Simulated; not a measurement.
Results of a calculation; reference values are marked as such.
Species: the chromium ion Cr3+. Configuration: [Ar] 3d2 4d1 (not the ground configuration).

Level of theory: scalar-relativistic Kohn-Sham, exchange-only LDA, spin-polarised, spherical densities, finite nucleus; open shells are filled with parallel spins first; Fermi nuclear charge, rms radius 3.6452 fm (a radial shooting solver on a logarithmic mesh with Libxc functionals).

Energy parts (eV):
total: -28400.186
kinetic: 28711.968
electron-nucleus: -66887.698
Hartree: 10949.785
exchange: -1174.243

Orbitals (lengths in bohr, moments of r in powers of bohr):
1s up: occ. 1; eigenvalue (eV) -5915.522; <1/r> 23.83; <r^4> 0.00007645
1s down: occ. 1; eigenvalue (eV) -5915.528; <1/r> 23.83; <r^4> 0.00007644
2s up: occ. 1; eigenvalue (eV) -717.2460; <1/r> 5.034; <r^4> 0.01830
2s down: occ. 1; eigenvalue (eV) -715.9662; <1/r> 5.041; <r^4> 0.01819
2p up: occ. 3; eigenvalue (eV) -611.7355; <1/r> 4.942; <r^4> 0.01428
2p down: occ. 3; eigenvalue (eV) -610.7459; <1/r> 4.948; <r^4> 0.01418
3s up: occ. 1; eigenvalue (eV) -122.5669; <1/r> 1.611; <r^4> 1.250
3s down: occ. 1; eigenvalue (eV) -119.6220; <1/r> 1.607; <r^4> 1.259
3p up: occ. 3; eigenvalue (eV) -93.6561; <1/r> 1.492; <r^4> 1.658
3p down: occ. 3; eigenvalue (eV) -90.7505; <1/r> 1.487; <r^4> 1.671
3d up: occ. 2; eigenvalue (eV) -48.7066; <1/r> 1.228; <r^4> 3.629
3d down: occ. 0; eigenvalue (eV) -45.7740; <1/r> 1.224; <r^4> 3.625
4s up: occ. 0; eigenvalue (eV) -33.4404; <1/r> 0.5774; <r^4> 53.95
4s down: occ. 0; eigenvalue (eV) -30.2153; <1/r> 0.5886; <r^4> 51.97
4p up: occ. 0; eigenvalue (eV) -26.6774; <1/r> 0.5086; <r^4> 88.06
4p down: occ. 0; eigenvalue (eV) -23.2773; <1/r> 0.5173; <r^4> 88.54
4d up: occ. 1; eigenvalue (eV) -17.2872; <1/r> 0.3964; <r^4> 243.0
4d down: occ. 0; eigenvalue (eV) -13.8999; <1/r> 0.3815; <r^4> 318.7
4f up: occ. 0; eigenvalue (eV) -11.0125; <1/r> 0.2690; <r^4> 620.3
4f down: occ. 0; eigenvalue (eV) -8.3161; <1/r> 0.2298; <r^4> 1381
5d up: occ. 0; eigenvalue (eV) -8.7735; <1/r> 0.2210; <r^4> 2985
5d down: occ. 0; eigenvalue (eV) -7.5525; <1/r> 0.1934; <r^4> 4868

The highest occupied level is 4d up at -17.287 eV. The configuration is held as typed, so some empty levels lie below it. Summed over all electrons, <r^2> = 23.86 bohr^2, which gives a Langevin (diamagnetic) susceptibility term of -18.9 x 10^-6 cm^3/mol. The electron density at the nucleus is 1.144e+04 e/bohr^3 (large components only). Spin moment in Bohr magnetons: 3. The spin density at the nucleus is -0.743 e/bohr^3 (1s -0.031, 2s -1.200, 3s 0.488).

Time and hardware: the calculation behind this took 0.12 s of wall time on one thread (processor not recorded).
